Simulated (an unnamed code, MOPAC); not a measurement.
C$_{10}$H$_{27}$N$_{3}$Sn, SMILES `C[N](C)[Sn]([N](C)C)([N](C)C)[C](C)(C)C`, neutral singlet in the gas phase. In the def2 sets core potentials replace the inner electrons of Sn.

Z-matrix (Å, degrees):
```
Sn
N 1 2.0306
C 2 1.4344 1 122.17
H 3 1.1017 2 111.30 1 17.00
H 3 1.1096 4 106.91 2 -122.15
H 3 1.1118 4 106.87 5 -113.89
C 2 1.4363 3 114.59 4 -178.98
H 7 1.1009 2 110.18 3 -178.47
H 7 1.1095 8 107.73 2 121.87
H 7 1.1120 8 107.62 9 114.69
N 1 2.0391 2 108.42 3 76.06
C 11 1.4341 1 123.38 2 -169.68
H 12 1.1015 11 111.25 1 20.99
H 12 1.1093 13 106.81 11 -121.74
H 12 1.1126 13 106.93 14 -113.74
C 11 1.4362 12 114.49 13 -177.83
H 16 1.1013 11 110.42 12 177.24
H 16 1.1090 17 107.18 11 121.30
H 16 1.1119 17 107.49 18 114.48
N 1 2.0470 2 101.96 3 -170.56
C 20 1.4358 1 120.11 2 -138.66
H 21 1.1013 20 110.42 1 26.65
H 21 1.1088 22 107.16 20 -121.11
H 21 1.1129 22 107.49 23 -114.26
C 20 1.4358 21 114.52 22 -179.03
H 25 1.1024 20 110.83 21 175.90
H 25 1.1088 26 106.70 20 120.99
H 25 1.1136 26 107.53 27 113.84
C 1 2.1867 2 112.34 3 -48.03
C 29 1.5252 1 110.06 2 83.01
H 30 1.1006 29 112.36 1 57.98
H 30 1.1011 31 107.44 29 123.81
H 30 1.1063 31 107.57 32 115.11
C 29 1.5266 30 110.72 31 177.05
H 34 1.1006 29 112.35 30 -59.74
H 34 1.1014 35 107.57 29 123.74
H 34 1.1062 35 107.61 36 115.24
C 29 1.5276 30 110.66 31 -60.72
H 38 1.1014 29 112.39 30 55.94
H 38 1.1015 39 107.64 29 -123.85
H 38 1.1060 39 107.11 40 -115.30
```
Charge 0, multiplicity 1.

All levels are single points at this geometry (PBE0-D3(BJ)/def2-SVP); Pople sets use spherical d functions. Orbital energies aren't observables, and empty levels follow the basis.

CAM-B3LYP-D3(BJ)/def2-SVP in the unnamed code gives HOMO (eV) = -6.88.

Q: Estimate the HOMO (eV) from each of these levels: PBE-D3(BJ)/def2-SVP in the unnamed code; PBE0-D3(BJ)/def2-SVP in the unnamed code; AM1 in MOPAC; PM6 in MOPAC; PM7 in MOPAC.

A: 
```csv
level,HOMO (eV)
PBE-D3(BJ)/def2-SVP in the unnamed code,-4.25
PBE0-D3(BJ)/def2-SVP in the unnamed code,-5.55
AM1 in MOPAC,-8.09
PM6 in MOPAC,-7.43
PM7 in MOPAC,-7.18
```
